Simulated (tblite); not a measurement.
Compound: C₇H₁₁NSi.
SMILES with atom numbers: `[CH3:1][CH2:2][C:3]1=[CH:4][C@H:5]([SiH2:6][C:7]#[N:8])[CH2:9]1` (hydrogens: H10, H11, H12 on C1; H13, H14 on C2; H15 on C4; H16 on C5; H17, H18 on Si6; H19, H20 on C9)

A start from a force field or distance geometry was refined with GFN2-xTB geometry optimisation, gas phase (tblite). Values at the start:

| coordinate | start |
| --- | --- |
| C1–C2 | 1.525 Å |
| C1–H10 | 1.082 Å |
| C2–C3 | 1.545 Å |
| C2–H13 | 1.077 Å |
| C2–H14 | 1.104 Å |
| C3=C4 | 1.367 Å |
| C3–C9 | 1.520 Å |
| C4–C5 | 1.527 Å |
| C4–H15 | 1.081 Å |
| C5–Si6 | 1.932 Å |
| C5–C9 | 1.546 Å |
| Si6–C7 | 1.873 Å |
| Si6–H17 | 1.486 Å |
| Si6–H18 | 1.491 Å |
| C7≡N8 | 1.161 Å |
| C9–H20 | 1.102 Å |
| C2–C3–C4 | 133.2° |
| C2–C3–C9 | 133.3° |
| C3–C4–C5 | 93.2° |
| C3–C9–C5 | 86.7° |
| C4–C3–C9 | 93.4° |
| C4–C5–C9 | 86.5° |
| C5–Si6–C7 | 110.6° |
| Si6–C7–N8 | 179.1° |
| C1–C2–C3–C4 | 97° |
| C2–C3–C4–C5 | 178° |
| C2–C3–C9–C5 | -178° |
| C3–C4–C5–Si6 | 120° |

Q: How do these coordinates change at the GFN2-xTB level?

A: 
```tsv
coordinate	GFN2-xTB (Å or °)	change
C2–C3	1.486	-0.059
C5–Si6	1.898	-0.034
C3=C4	1.333	-0.034
Si6–H18	1.465	-0.026
Si6–H17	1.464	-0.022
C4–C5	1.506	-0.021
C7≡N8	1.146	-0.015
C2–H13	1.092	+0.015
C3–C9	1.507	-0.013
C9–H20	1.090	-0.012
C5–C9	1.557	+0.011
C2–H14	1.094	-0.010
C1–C2	1.531	+0.006
C4–H15	1.075	-0.006
C1–H10	1.087	+0.005
Si6–C7	1.869	-0.004
C5–Si6–C7	107.0	-3.6
C2–C3–C9	130.5	-2.8
C2–C3–C4	135.6	+2.4
C3–C4–C5	94.6	+1.4
C4–C5–C9	85.5	-1.0
Si6–C7–N8	179.9	+0.8
C3–C9–C5	86.0	-0.7
C4–C3–C9	93.9	+0.5
C1–C2–C3–C4	106	+9
C2–C3–C4–C5	-177	+5
C2–C3–C9–C5	177	-5
C3–C4–C5–Si6	115	-5
```

The energy falls by 0.218 eV over 84 L-BFGS steps, the largest force on an atom goes from 1.92 to 0.009 eV/Å, and the atoms move by 0.148 Å rms after alignment. The bond that changes most is C2–C3 (allylic carbon to fully substituted alkene carbon), which shortens by 0.059 Å. Bonds longer at the end by more than 0.005 Å: 4 of 20; shorter: 13. Rotational constants go from 3248, 575.6, 555.9 to 3142, 614.8, 592.3 MHz.

Time: 0.71 s wall. Hardware: one thread, Arm Neoverse V1 (aarch64), shared host with 32 logical CPUs at a one-minute load of 30.

Its GFN2-xTB frequencies are all real (lowest 24 cm⁻¹). One conformer, not necessarily the lowest. 3 starts were optimised and ended at 0.00, 0.02 and 0.06 kcal/mol (GFN2-xTB); the lowest of these is shown.

Conformer computed: `[CH3:1][CH2:2][C:3]1=[CH:4][C@H:5]([SiH2:6][C:7]#[N:8])[CH2:9]1`: C1–C2–C3–C4 106°, C4–C5–Si6–C7 -171°.
